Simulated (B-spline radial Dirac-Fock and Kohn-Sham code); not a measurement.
**Elastic scattering of 440 eV positrons by the Rg atom**

Calculated with a radial B-spline solver, using relativistic (Dirac) partial waves in the static field of the Dirac-Fock atom, without polarisation or absorption potentials.

```
θ (°)  dσ/dΩ (Å²/sr)
    0           24.0
  0.5           23.9
    1           23.7
    2           22.9
    4           20.0
    8           12.1
   12           5.96
   16           2.79
   24          0.871
   32          0.444
   45          0.200
   60          0.101
   75         0.0607
   90         0.0410
  105         0.0302
  120         0.0239
  135         0.0201
  150         0.0178
  165         0.0166
  180         0.0162
```

The total elastic cross section is 3.64 Å², the first transport cross section 0.577 Å² and the second, weighted with (3/2) sin²θ, 1.00 Å². The mean deflection is ⟨1 − cos θ⟩ = 0.158, and 4.4 % of the collisions scatter beyond 90°.
